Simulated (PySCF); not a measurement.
Gas-phase reaction: SiF4.NH3 + 3 N ⇌ SiN + 3 NH + 2 F2

Computed with PySCF and rigid-rotor harmonic-oscillator thermochemistry at 1 bar. † marks an energy on the PBE0/def2-TZVP geometry and frequencies; other levels use their own. 6-31G* has spherical d functions here. Open shells (unrestricted): N (multiplicity 4), SiN (multiplicity 2), NH (multiplicity 3); the rest are closed-shell singlets. B3LYP is the form with VWN-RPA correlation. Adducts (SiF4.NH3) have no counterpoise correction, and HF, PBE, BLYP, B3LYP and PBE0 lack dispersion. SiF4.NH3: computed as isolated molecules; such fragments, hydroxides, amides, oligomers or adducts are transient or little studied in the gas. The harmonic model lacks anharmonicity and excited electronic states, which grow with temperature; levels with a mode under 35 cm⁻¹ are left out. Internal rotation in SiF4.NH3 is treated as a harmonic vibration of one conformer, which makes the entropy rough.

ΔH° and ΔS° at 298 K: B3LYP/6-31G* 1679 kJ, 363 J/K; B3LYP/def2-TZVP† 1699 kJ, 364 J/K; PBE0/def2-QZVP† 1760 kJ, 364 J/K.

Question: With the heat capacities included, give log10 K (1 bar) at 500, 1000, 1600, 2000, 2500 K from B3LYP/6-31G*, B3LYP/def2-TZVP†, PBE0/def2-QZVP†.

Answer: 
```tsv
T (K)	B3LYP/6-31G*	B3LYP/def2-TZVP†	PBE0/def2-QZVP†
500	-156.5	-158.6	-164.9
1000	-69.1	-70.1	-73.3
1600	-36.7	-37.4	-39.4
2000	-26.0	-26.6	-28.2
2500	-17.6	-18.0	-19.3
```
